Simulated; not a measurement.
Sg2+, configuration [Rn] 5f14 6d3 7s1.

Calculated with a radial shooting solver on a logarithmic mesh with Libxc functionals: scalar-relativistic Kohn-Sham, PBE, spin-polarised, spherical densities, point nucleus; open shells are filled with parallel spins first (spin-orbit coupling, left out, can overturn this in heavy ions).

Energy parts (hartree):
| part | energy |
|---|---|
| total | -40533.3878 |
| kinetic | 51908.3762 |
| electron-nucleus | -106436.9846 |
| Hartree | 14610.0491 |
| exchange-correlation | -614.8286 |

Orbitals (lengths in bohr, moments of r in powers of bohr; r(90%) holds 90 % of the orbital's charge):
| orbital | occ. | eigenvalue (hartree) | <1/r> | r(90%) |
|---|---|---|---|---|
| 1s up | 1 | -6120.711 | 165.8 | 0.0204 |
| 1s down | 1 | -6120.710 | 165.8 | 0.0204 |
| 2s up | 1 | -1213.823 | 39.04 | 0.0716 |
| 2s down | 1 | -1213.820 | 39.04 | 0.0716 |
| 2p up | 3 | -941.3696 | 29.09 | 0.0734 |
| 2p down | 3 | -941.3670 | 29.09 | 0.0734 |
| 3s up | 1 | -320.3427 | 14.05 | 0.174 |
| 3s down | 1 | -320.3418 | 14.05 | 0.174 |
| 3p up | 3 | -247.1249 | 11.35 | 0.189 |
| 3p down | 3 | -247.1240 | 11.35 | 0.189 |
| 3d up | 5 | -198.3240 | 10.31 | 0.179 |
| 3d down | 5 | -198.3222 | 10.31 | 0.179 |
| 4s up | 1 | -88.85774 | 6.147 | 0.361 |
| 4s down | 1 | -88.85542 | 6.147 | 0.361 |
| 4p up | 3 | -65.15779 | 5.114 | 0.403 |
| 4p down | 3 | -65.15562 | 5.114 | 0.403 |
| 4d up | 5 | -46.55956 | 4.596 | 0.425 |
| 4d down | 5 | -46.55697 | 4.596 | 0.425 |
| 4f up | 7 | -28.50169 | 4.249 | 0.421 |
| 4f down | 7 | -28.49930 | 4.249 | 0.421 |
| 5s up | 1 | -22.05631 | 2.878 | 0.710 |
| 5s down | 1 | -22.05096 | 2.878 | 0.710 |
| 5p up | 3 | -14.33127 | 2.389 | 0.821 |
| 5p down | 3 | -14.32669 | 2.388 | 0.821 |
| 5d up | 5 | -7.76349 | 2.022 | 0.957 |
| 5d down | 5 | -7.75875 | 2.023 | 0.957 |
| 5f up | 7 | -1.75862 | 1.518 | 1.34 |
| 5f down | 7 | -1.74368 | 1.526 | 1.32 |
| 6s up | 1 | -4.02796 | 1.247 | 1.53 |
| 6s down | 1 | -3.99972 | 1.255 | 1.52 |
| 6p up | 3 | -2.16265 | 0.9484 | 1.97 |
| 6p down | 3 | -2.10313 | 0.9607 | 1.94 |
| 6d up | 3 | -0.77640 | 0.6158 | 3.08 |
| 6d down | 0 | -0.68026 | 0.6234 | 3.07 |
| 7s up | 1 | -0.83852 | 0.4811 | 3.74 |
| 7s down | 0 | -0.73828 | 0.4764 | 3.77 |
| 7p up | 0 | -0.50603 | 0.3553 | 5.05 |

The highest occupied level is 6d up at -21.127 eV. The density falls to 0.001 e/bohr^3 at r = 4.05 bohr. Summed over all electrons, <r^2> = 60.54 bohr^2, which gives a Langevin (diamagnetic) susceptibility term of -47.9 x 10^-6 cm^3/mol. Spin moment in Bohr magnetons: 4.

Cost: the run behind this took 0.54 s of wall time on one thread (processor not recorded).
